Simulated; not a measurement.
Neutral tennessine inside a hard spherical wall (all orbitals vanish at R), configuration held at [Rn] 5f14 6d10 7s2 7p5 and not refilled when levels cross. All-electron calculation, scalar-relativistic Kohn-Sham, PBEsol, spin-polarised, spherical densities, point nucleus; open shells are filled with parallel spins first (spin-orbit coupling, left out, can overturn this in heavy ions). Program: a radial shooting solver on a logarithmic mesh with Libxc functionals. Eigenvalues in eV for spin up, with the zero of energy where the potential of the charges vanishes at infinity; a dash marks a level that is unbound or too diffuse for the functional's potential to be trusted. A positive occupied level is held by the wall or, in an anion where self-interaction has pushed it up, behind a barrier. The pressure on the wall is -dE/dV.

R (bohr)  E (hartree)  kinetic (hartree)    e(6p)    e(6d)    e(7s)   e(7p)  e(7d, empty)  e(6f, empty)  pressure (GPa)
free      -53172.8184          76167.452  -102.91  -31.111  -25.462  -6.419             -             -               0
12        -53172.8184          76167.455  -102.91  -31.109  -25.460  -6.418         1.250         3.410        0.000372
8         -53172.8148          76167.485  -102.73  -30.934  -25.297  -6.275         2.654         6.310           0.172
3.5       -53171.1134          76175.836  -89.758  -18.894  -14.225   9.167        33.946        27.488             527
3         -53168.8000          76186.415  -80.855  -10.743   -5.388  23.430        57.485        39.788            1890
2         -53140.1754          76301.051  -28.164   46.258   75.792  146.63        223.85        122.12           46200
1.5       -53048.8738          76620.042   70.989   173.03   289.12  429.35        555.22        291.25          381000

Time and hardware: 7 timed runs behind this took 0.63 to 0.7 s of wall time each (median 0.66 s), on one thread (processor not recorded).
